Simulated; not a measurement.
Reactions of CH6F2O2Si2, SMILES `O[SiH2]C[Si](O)(F)F`.

Program: an electronic-structure code. Geometries: PBE0-D4/def2-TZVP. ΔE: electronic, gas phase. CCSD(T)/CBS is the MP2 limit (def2-TZVPP, def2-QZVPP) plus CCSD(T) − MP2 in def2-TZVPP, frozen cores. This one scheme is used for every species. Open shells (•) are unrestricted, without spin–orbit coupling. Each species was taken in one conformer, which may not be the lowest.

Problem. Order these by ΔE at CCSD(T)/CBS, lowest first. (An estimate is asked.)
A. `O[SiH2]C[Si](O)(F)F` + HCl → `O[Si](F)(F)CCl` + `O[SiH3]`
B. `O[SiH2]C[Si](O)(F)F` + H₂ → `O[SiH](F)F` + `C[SiH2]O`
C. `O[SiH2]C[Si](O)(F)F` + CH₃NH₂ → `NC[SiH2]O` + `C[Si](O)(F)F`
D. `O[SiH2]C[Si](O)(F)F` → `F[Si]F` + `OC[SiH2]O`
E. `O[SiH2]C[Si](O)(F)F` → `[CH2][SiH2]O`• + `O[Si](F)F`•
F. `O[SiH2]C[Si](O)(F)F` + `CN[SiH2]O` → `CN([SiH2]O)[SiH2]O` + `C[Si](O)(F)F`
G. `O[SiH2]C[Si](O)(F)F` + H₂O → `O[Si](O)(F)F` + `C[SiH2]O`
H. `O[SiH2]C[Si](O)(F)F` + H₂ → `C[Si](O)(F)F` + `O[SiH3]`

Solution. G (-81.7 kJ/mol), F (-54.2 kJ/mol), H (+0.1 kJ/mol), B (+8.9 kJ/mol), C (+20.8 kJ/mol), A (+106.5 kJ/mol), D (+413.8 kJ/mol), E (+445.4 kJ/mol).

Largest T1 diagnostic: 0.015, for `F[Si]F`.

Wall-clock times of runs on species here: PBE0-D4/def2-TZVP vibrational analysis (16 runs), 0.15 s to 2.7 min each. They ran on 2 to 4 threads of various AMD EPYC and Arm Neoverse processors (where recorded). Some shared hosts; development build.
